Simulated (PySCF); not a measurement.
Isomers of C4H5F3OS.

All values: PBE0/pcSseg-1 (PySCF) at GFN2-xTB geometries, gas phase, one conformer each.

**Question.** Rank by HOMO energy, lowest first.
A. `[CH3:1][C:2](=[S:3])[O:4][CH2:5][C:6]([F:7])([F:8])[F:9]` with C1–C2–O4–C5 179°, C2–O4–C5–C6 174°
B. `[CH3:1][CH2:2][S:3][C:4](=[O:5])[C:6]([F:7])([F:8])[F:9]` with C1–C2–S3–C4 -82°, C2–S3–C4–O5 -1° (CF3C(O)SEt)
C. `[CH3:1][C:2](=[S:3])[O:4][C@H:5]([F:6])[CH:7]([F:8])[F:9]` with C1–C2–O4–C5 177°, C2–O4–C5–F6 -154°, O4–C5–C7–F8 -179°

**Answer.** B (-8.06 eV), C (-7.25 eV), A (-6.98 eV).

**Question.** Rank by the highest IAO charge on any atom, lowest value first.
A. `[CH3:1][C:2](=[S:3])[O:4][CH2:5][C:6]([F:7])([F:8])[F:9]` with C1–C2–O4–C5 179°, C2–O4–C5–C6 174°
B. `[CH3:1][S:2][CH2:3][C:4](=[O:5])[C:6]([F:7])([F:8])[F:9]` with C1–S2–C3–C4 76°, S2–C3–C4–O5 -90°
C. `[CH3:1][CH2:2][C:3](=[S:4])[O:5][C:6]([F:7])([F:8])[F:9]` with C1–C2–C3–S4 112°, C2–C3–O5–C6 177°
D. `[CH3:1][C:2](=[S:3])[O:4][C@H:5]([F:6])[CH:7]([F:8])[F:9]` with C1–C2–O4–C5 177°, C2–O4–C5–F6 -154°, O4–C5–C7–F8 -179°

**Answer.** D (+0.428 e), B (+0.764 e), A (+0.814 e), C (+0.958 e).

**Question.** Rank by the lowest IAO charge on any atom, lowest value first.
A. `[CH3:1][S:2][CH2:3][C:4](=[O:5])[C:6]([F:7])([F:8])[F:9]` with C1–S2–C3–C4 76°, S2–C3–C4–O5 -90°
B. `[CH3:1][C:2](=[S:3])[O:4][C@H:5]([F:6])[CH:7]([F:8])[F:9]` with C1–C2–O4–C5 177°, C2–O4–C5–F6 -154°, O4–C5–C7–F8 -179°
C. `[CH3:1][CH2:2][S:3][C:4](=[O:5])[C:6]([F:7])([F:8])[F:9]` with C1–C2–S3–C4 -82°, C2–S3–C4–O5 -1° (CF3C(O)SEt)

**Answer.** A (-0.511 e), B (-0.443 e), C (-0.421 e).

All values together:

```tsv
SMILES	μ (D)	HOMO (eV)	LUMO (eV)	lowest IAO charge (e)	highest IAO charge (e)	lowest Hirshfeld charge (e)	highest Hirshfeld charge (e)
CC(=S)O[C@H](F)C(F)F	2.62	-7.25	-2.04	-0.443 (C)	+0.428 (C)	-0.134 (S)	+0.130 (C)
CC(=S)OCC(F)(F)F	1.36	-6.98	-1.70	-0.443 (C)	+0.814 (C)	-0.153 (S)	+0.256 (C)
CSCC(=O)C(F)(F)F	3.19	-7.28	-1.61	-0.511 (C)	+0.764 (C)	-0.212 (O)	+0.245 (C)
CCSC(=O)C(F)(F)F	3.10	-8.06	-1.65	-0.421 (C)	+0.772 (C)	-0.203 (O)	+0.249 (C)
CCC(=S)OC(F)(F)F	2.97	-7.17	-2.23	-0.415 (C)	+0.958 (C)	-0.113 (S)	+0.314 (C)
```

Conformers: `[CH3:1][C:2](=[S:3])[O:4][C@H:5]([F:6])[CH:7]([F:8])[F:9]` with C1–C2–O4–C5 177°, C2–O4–C5–F6 -154°, O4–C5–C7–F8 -179°; `[CH3:1][C:2](=[S:3])[O:4][CH2:5][C:6]([F:7])([F:8])[F:9]` with C1–C2–O4–C5 179°, C2–O4–C5–C6 174°; `[CH3:1][S:2][CH2:3][C:4](=[O:5])[C:6]([F:7])([F:8])[F:9]` with C1–S2–C3–C4 76°, S2–C3–C4–O5 -90°; `[CH3:1][CH2:2][S:3][C:4](=[O:5])[C:6]([F:7])([F:8])[F:9]` with C1–C2–S3–C4 -82°, C2–S3–C4–O5 -1°; `[CH3:1][CH2:2][C:3](=[S:4])[O:5][C:6]([F:7])([F:8])[F:9]` with C1–C2–C3–S4 112°, C2–C3–O5–C6 177°.

Timing: 5 timed runs behind this (PBE0/pcSseg-1 NMR shielding; inputs of 14 atoms) needed 23 to 28 s of wall time each (median 26 s), on one thread of Arm Neoverse V1 or Arm Neoverse V2 (where recorded). Some hosts were shared with other jobs, which can slow a run.
